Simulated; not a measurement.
Total energies of `C#C[SiH2][GeH3]`.

Cartesian coordinates in Å:
```
C 0.519 0.322 2.665
C -0.098 0.326 1.628
Si -0.972 0.309 0.029
Ge 0.521 -0.464 -1.656
H 1.058 0.320 3.585
H -2.150 -0.589 0.131
H -1.439 1.684 -0.281
H 1.743 0.464 -1.749
H 1.002 -1.885 -1.328
H -0.183 -0.487 -3.024
```

The species carries charge 0 and has multiplicity 1. Correlated methods include outer-core shells of Ge, which these sets cover unevenly. Scalar relativity is left out up to krypton. Geometry: relaxed with PBE0-D4/def2-TZVP. Basis def2-TZVPP.

RPA on PBE orbitals: Hartree–Fock energy of these orbitals -2443.44764 Eh, correlation -1.16239 Eh (frozen core).

| functional | energy without D4 (Eh) | D4 term (kJ/mol) |
| --- | --- | --- |
| r2SCAN | -2446.20063 | -5.0 |
| B97M-V | -2445.83118 | – |
| PBE0 | -2445.79918 | -17.5 |
| B3LYP | -2446.36396 | -33.1 |
| r2SCANh | -2446.18696 | -5.4 |
| HSE06 (plane-wave form) | -2445.78795 | -16.5 |
| CAM-B3LYP | -2446.36582 | -18.1 |
| LC-ωPBE | -2445.86025 | – |
| ωB97X-V | -2446.02681 | – |
| PBE-QIDH | -2445.37430 | – |

(1) Give the same for LDA (SPW92), PBE, revPBE, BLYP, r2SCAN0, BHLYP, ωB97M-V, B2PLYP. (Estimate.)

B3LYP takes the VWN-RPA correlation (the form of Gaussian; ORCA's B3LYP/G). HSE06 is the plane-wave form, built on full-range PBE exchange. The double hybrids freeze the cores in their second-order part.

Answers

(1) The program gave:
```csv
functional,energy without D4 (Eh),D4 term (kJ/mol)
LDA (SPW92),-2441.19956,–
PBE,-2445.70606,-20.4
revPBE,-2446.04412,-55.4
BLYP,-2446.30168,-43.8
r2SCAN0,-2446.16779,-6.0
BHLYP,-2446.21764,-27.6
ωB97M-V,-2446.10307,–
B2PLYP,-2445.72612,–
```

LC-ωPBE has ω = 0.4 bohr⁻¹.

Wall times of runs on this molecule (10 atoms): LC-wPBE/def2-TZVPP single point, 2.4 s; PBE0-D4/def2-TZVPP single point, 4.7 s; B97M-V/def2-TZVPP single point, 7.5 s; wB97M-V/def2-TZVPP single point, 18 s; PBE0-D4/def2-TZVP relaxation, 28 s; PBE0-D4/def2-TZVP vibrational analysis, 2 min. They ran on 4 threads of Arm Neoverse N1 (where recorded). Some hosts were shared, so the times are rough. The program was a development build.
